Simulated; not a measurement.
Reactions of CH₇FGeSi (`C[SiH](F)[GeH3]`).

Computed with an electronic-structure code on PBE0-D4/def2-TZVP structures; ΔE is electronic, products minus reactants. CBS: MP2 limit from def2 TZ/QZ plus the TZ coupled-cluster correction, frozen cores. This one scheme is used for every species. For Br, Ge outer-core shells are correlated without core-valence functions, which leaves a few kJ/mol of doubt a bond. Scalar relativity is left out up to krypton.

(1) Order these by ΔE at CCSD(T)/CBS, lowest first. (Estimate.)
A. `C[SiH](F)[GeH3]` + HCl → `F[SiH](Cl)[GeH3]` + CH₄
B. `C[SiH](F)[GeH3]` → `[F][GeH3]` + `C[SiH]`
C. `C[SiH](F)[GeH3]` → `C[SiH2]F` + `[GeH2]`
D. `C[SiH](F)[GeH3]` + `C#N` → `C[SiH]([GeH3])C#N` + H–F
E. `C[SiH](F)[GeH3]` + `[AlH3]` → `F[SiH]([AlH2])[GeH3]` + CH₄
F. `C[SiH](F)[GeH3]` + HBr → `[GeH3][Br]` + `C[SiH2]F`

Largest T1 diagnostic: 0.014, for `C#N`.

## Answers

(1) A (-1.07 eV), F (-0.71 eV), E (+0.01 eV), D (+0.84 eV), C (+1.85 eV), B (+3.44 eV).

Wall-clock times of runs on species here: PBE0-D4/def2-TZVP vibrational analysis (15 runs), 1.2 s to 5.5 min each. They ran on 2 to 4 threads of various AMD EPYC, Arm Neoverse and Intel Xeon processors (where recorded). Some shared hosts; development build.
